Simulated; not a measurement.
Th II, configuration [Rn] 7s2 7p1 (not the ground configuration).

Calculated with a radial shooting solver on a logarithmic mesh with Libxc functionals: scalar-relativistic Kohn-Sham, PBE, spin-polarised, spherical densities, finite nucleus; open shells are filled with parallel spins first (spin-orbit coupling, left out, can overturn this in heavy ions); Fermi nuclear charge, rms radius 5.7848 fm.

Energy parts (eV):
part                       energy
total                  -719281.13
kinetic                 837477.91
electron-nucleus      -1812175.92
Hartree                 267740.85
exchange-correlation    -12323.96

Orbitals (lengths in bohr, moments of r in powers of bohr; <r^-3> diverges for s and p1/2; r(max) is where P^2 peaks):
orbital	occ.	eigenvalue (eV)	<r^-3>	r(max)
1s up	1	-109920.5	-	0.008453
1s down	1	-109920.5	-	0.008453
2s up	1	-20394.33	-	0.04996
2s down	1	-20394.33	-	0.04996
2p up	3	-17081.40	43280	0.04243
2p down	3	-17081.40	43280	0.04243
3s up	1	-5119.759	-	0.1412
3s down	1	-5119.756	-	0.1412
3p up	3	-4194.149	10410	0.1434
3p down	3	-4194.146	10410	0.1434
3d up	5	-3360.822	1179	0.1171
3d down	5	-3360.819	1179	0.1171
4s up	1	-1295.044	-	0.3150
4s down	1	-1295.039	-	0.3150
4p up	3	-992.2118	2702	0.3355
4p down	3	-992.2063	2702	0.3355
4d up	5	-677.1969	277.6	0.3390
4d down	5	-677.1909	277.6	0.3390
4f up	7	-339.9393	61.16	0.2963
4f down	7	-339.9329	61.16	0.2963
5s up	1	-293.3116	-	0.6599
5s down	1	-293.2981	-	0.6599
5p up	3	-201.0084	618.1	0.7326
5p down	3	-200.9954	618.1	0.7326
5d up	5	-101.3227	50.98	0.8339
5d down	5	-101.3031	50.99	0.8339
6s up	1	-56.0329	-	1.410
6s down	1	-55.9792	-	1.410
6p up	3	-33.1429	107.1	1.666
6p down	3	-33.0914	107.2	1.666
7s up	1	-11.6284	-	3.323
7s down	1	-11.1453	-	3.265
7p up	1	-7.1840	15.16	4.172
7p down	0	-6.5702	15.38	4.154

The highest occupied level is 7p up at -7.184 eV. The electron density at the nucleus is 5.728e+06 e/bohr^3 (large components only). Spin moment in Bohr magnetons: 1. The spin density at the nucleus is -9.94 e/bohr^3 (1s -0.20, 2s 0.05, 3s 0.06, 4s 0.04, 5s 0.11, 6s 0.10, 7s -10.09). The density falls to 0.001 e/bohr^3 at r = 5.44 bohr.

Run time: the calculation behind this took 0.32 s of wall time on one thread (processor not recorded).
